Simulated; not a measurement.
The numbers below are computed, except where a source is named.
Th4.5+, 85.5 electrons, occupied as [Xe] 4f14 5d10 5f(up 0.5, down 0.5) 6p6 6s(up 0.5, down 0) (fractional occupations, a model configuration). Level of theory: scalar-relativistic Kohn-Sham, r2SCAN, spin-polarised, spherical densities, finite nucleus; meta-GGA in the generalised Kohn-Sham scheme; Fermi nuclear charge, rms radius 5.7848 fm (a radial shooting solver on a logarithmic mesh with Libxc functionals).

Radial electron density D(r) = 4 pi r^2 rho(r):

```
   r/bohr * D(r) (the largest magnitude, 172, reaches the edge; | marks zero)
 0.002784 |                    *
 0.003743 |                           *
 0.004993 |                                 *
 0.006712 |                                      *
 0.008953 |                                        *
  0.01204 |                                       *
  0.01618 |                                    *
  0.02158 |                                     *
  0.02902 |                                             *
   0.0387 |                                                      *
  0.05204 |                                                     *
   0.0694 |                                            *
  0.09331 |                                               *
   0.1255 |                                                     *
   0.1673 |                                        *
    0.225 |                               *
      0.3 |                                     *
   0.4034 |                           *
    0.538 |             *
   0.7234 |          *
   0.9726 |      *
    1.297 |  *
    1.744 | *
    2.326 |*
    3.127 *
    4.171 *
    5.608 *
```

D(r) has 4 maxima, at r = 0.00895, 0.0436, 0.122, 0.302 bohr, and minima at 0.0180, 0.0770, 0.216 bohr, inside which lie 1.85, 10.84, 30.09 electrons.

The run behind this took 0.23 s on one thread (processor not recorded).
